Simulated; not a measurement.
Program: an electronic-structure code. Geometries: PBE0-D4/def2-TZVP. ΔE: electronic, gas phase. CCSD(T)/CBS adds triple-zeta CCSD(T) − MP2 to the extrapolated MP2 energy (def2 sets, frozen cores). Functionals use def2-TZVPP. B3LYP here is the variant with VWN-RPA as its local correlation; programs differ in this. One conformer a species, not always the lowest. Close contacts that the SMILES don't draw, and that count in the energies: O···B 1.68 Å in `BCO`.

Consider the cleavage of the Al–B bond: `OC[BH][AlH2]` + `C[SiH2]BN` → `C[SiH2]B[NH][AlH2]` + `BCO`.

| level | ΔE (kJ/mol) | difference from CCSD(T)/CBS |
| --- | --- | --- |
| PBE-D4 | -95.1 | 10.3 |
| r2SCAN-D4 | -105.1 | 0.3 |
| PBE0-D4 | -95.1 | 10.3 |
| B3LYP-D4 | -99.6 | 5.8 |
| ωB97X-V | -101.3 | 4.1 |
| ωB97M-V | -108.4 | -3.0 |
| B2PLYP | -104.5 | 0.9 |
| PBE | -90.8 | 14.6 |
| r2SCAN | -103.9 | 1.5 |
| PBE0 | -91.2 | 14.2 |
| B3LYP | -92.6 | 12.8 |
| HF/def2-TZVPP | -80.4 | 25.0 |
| MP2/def2-TZVPP | -122.2 | -16.8 |
| SCS-MP2/def2-TZVPP | -115.9 | -10.5 |
| CCSD/def2-TZVPP | -103.5 | 1.9 |
| CCSD(T)/def2-TZVPP | -109.2 | -3.8 |
| HF/def2-QZVPP | -80.2 | 25.2 |
| MP2/def2-QZVPP | -120.0 | -14.6 |
| SCS-MP2/def2-QZVPP | -113.5 | -8.1 |
| HF/CBS(def2) | -80.1 | 25.3 |
| MP2/CBS(def2) | -118.5 | -13.1 |
| CCSD/CBS(def2) | -99.7 | 5.7 |
| CCSD(T)/CBS | -105.4 | 0 |

Largest T1 diagnostic among the species: 0.012.

In def2-TZVPP, CCSD(T) changes the Hartree–Fock value by −28.8 kJ/mol (the triples alone add −5.7 kJ/mol) and MP2 changes it by −41.8 kJ/mol. The D4 term adds −6.9 kJ/mol with B3LYP and −3.8 kJ/mol with PBE0; it sums over pairs of atoms, weighted by their polarisabilities, and B3LYP, whose exchange is more repulsive, gets the larger term.

CCSD(T)/CBS has its own doubt, a few kJ/mol and more with outer-core shells, so smaller differences from it don't rank the levels.

Wall-clock times of runs on species here (8 to 14 atoms): PBE-D4/def2-TZVPP single point (4 runs), 1.5 to 3.8 s each; B3LYP-D4/def2-TZVPP single point (4 runs), 2.2 to 7 s each; wB97X-V/def2-TZVPP single point (4 runs), 4.8 to 12 s each; wB97M-V/def2-TZVPP single point (4 runs), 6.5 to 17 s each; PBE0-D4/def2-TZVP relaxation (4 runs), 16 s to 1.7 min each; CCSD(T)/def2-TZVPP single point (4 runs), 20 s to 13 min each. They ran on 2 to 4 threads of Arm Neoverse V1 or Arm Neoverse V2. The hosts were shared with other jobs. The program was a development build.
